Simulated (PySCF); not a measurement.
Isomers of C6H6N2. Method used: TDDFT PBE0/def2-SVPD, vertical, gas phase, core orbitals frozen in the response in PySCF. Geometries: GFN2-xTB; one conformer of each isolated species. Triplets are in the Tamm–Dancoff approximation.

Problem. Rank by computed lowest singlet excitation energy, highest first.
A. `N#CC/C=C/CC#N`
B. `C=Nc1ccccn1`
C. `CC#Cc1cnc[nH]1`
D. `C=NCC#CCC#N`
E. `C/C(=C/C#N)CC#N`

Solution. A (7.18 eV), E (6.09 eV), C (5.37 eV), D (4.93 eV), B (4.24 eV).

```json
{"SMILES": "N#CC/C=C/CC#N", "S1 (eV)": "7.18", "gap (eV)": "7.67", "f (S1)": "0.441", "α (au)": "77.7", "LUMO (eV)": "-0.94", "first f ≥ 0.01 (nm)": "173", "S1 mainly": "H→L (83%)"}
{"SMILES": "C/C(=C/C#N)CC#N", "S1 (eV)": "6.09", "gap (eV)": "6.49", "f (S1)": "0.438", "α (au)": "78.8", "LUMO (eV)": "-1.87", "first f ≥ 0.01 (nm)": "204", "S1 mainly": "H→L (92%)"}
{"SMILES": "CC#Cc1cnc[nH]1", "S1 (eV)": "5.37", "gap (eV)": "5.97", "f (S1)": "0.426", "α (au)": "88.1", "LUMO (eV)": "-0.25", "first f ≥ 0.01 (nm)": "231", "S1 mainly": "H→L (90%)"}
{"SMILES": "C=NCC#CCC#N", "S1 (eV)": "4.93", "gap (eV)": "6.90", "f (S1)": "0.001", "α (au)": "81.7", "LUMO (eV)": "-0.76", "first f ≥ 0.01 (nm)": "193", "S1 mainly": "H→L (91%)"}
{"SMILES": "C=Nc1ccccn1", "S1 (eV)": "4.24", "gap (eV)": "5.51", "f (S1)": "0.081", "α (au)": "84.9", "LUMO (eV)": "-1.45", "first f ≥ 0.01 (nm)": "293", "S1 mainly": "H→L (77%)"}
```

H and L stand for HOMO and LUMO.

Mean S1 by what the SMILES shows (count): a double or triple bond but no aromatic ring 6.07 eV (3); an aromatic ring 4.80 eV (2).

- `N#CC/C=C/CC#N`: Löwdin shares by element: HOMO carbon 80% or more (atoms not listed hold the other 20%); LUMO carbon 70% or more (atoms not listed hold the other 30%).
- `C/C(=C/C#N)CC#N`: Löwdin shares by element: HOMO carbon 63% or more, nitrogen 21% or more (atoms not listed hold the other 16%); LUMO carbon 63% or more, nitrogen 14% or more (atoms not listed hold the other 23%).
- `CC#Cc1cnc[nH]1`: Löwdin shares by element: HOMO carbon 67% or more (atoms not listed hold the other 33%); LUMO carbon 42% or more, nitrogen 13% or more (atoms not listed hold the other 45%).
- `C=NCC#CCC#N`: Löwdin shares by element: HOMO nitrogen 51% or more, carbon 23% or more, hydrogen 6% or more (atoms not listed hold the other 21%); LUMO carbon 36% or more, nitrogen 34% or more, hydrogen 15% or more (atoms not listed hold the other 16%).
- `C=Nc1ccccn1`: Löwdin shares by element: HOMO carbon 38% or more, nitrogen 27% or more (atoms not listed hold the other 35%); LUMO carbon 46% or more, nitrogen 19% or more (atoms not listed hold the other 35%).

Cost: 5 timed runs behind this (TDDFT PBE0/def2-SVPD; inputs of 14 atoms) needed 27 to 53 s of wall time each (median 37 s), on one thread of Arm Neoverse V1 or Intel Xeon Platinum 8488C (where recorded). Some hosts were shared with other jobs.
